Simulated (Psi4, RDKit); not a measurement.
Internal rotation in SMILES c1coc(c1)-c1c(OC)cccc1 (C11H10O2), singlet. Scanned: dihedral C1–O2–C3–C4; all other coordinates were relaxed at GFN2-xTB. Points at φ and −φ are mirror images. Heavy atoms are numbered in the order of the SMILES COc1ccccc1-c1ccco1, hydrogens after them in the order of the atoms that carry them; the mirror image has the same energies with the sign of each dihedral reversed.

Levels of theory: MMFF94 // GFN2-xTB (RDKit); UFF // GFN2-xTB (RDKit); PBE-D3(BJ)/def2-SVP // GFN2-xTB (Psi4).

Energies relative to the lowest point of each profile, in kcal/mol:

| φ / ° | MMFF94 | UFF |
|---|---|---|
| -150 | 5.8 | 6.4 |
| -120 | 3.5 | 4.0 |
| -90 | 0.5 | 3.3 |
| -60 | 0.6 | 1.7 |
| -30 | 0.1 | 0.5 |
| 0 | 0.0 | 0.0 |
| 30 | 0.1 | 0.5 |
| 60 | 0.6 | 1.7 |
| 90 | 0.5 | 3.3 |
| 120 | 3.5 | 4.0 |
| 150 | 5.8 | 6.4 |
| 180 | 7.1 | 8.2 |

### Question
Estimate the PBE-D3(BJ)/def2-SVP values at these points.

### Answer
-150: 7.7; -120: 5.4; -90: 3.9; -60: 3.5; -30: 1.3; 0: 0.0; 30: 1.3; 60: 3.5; 90: 3.9; 120: 5.4; 150: 7.7; 180: 9.4 (kcal/mol).
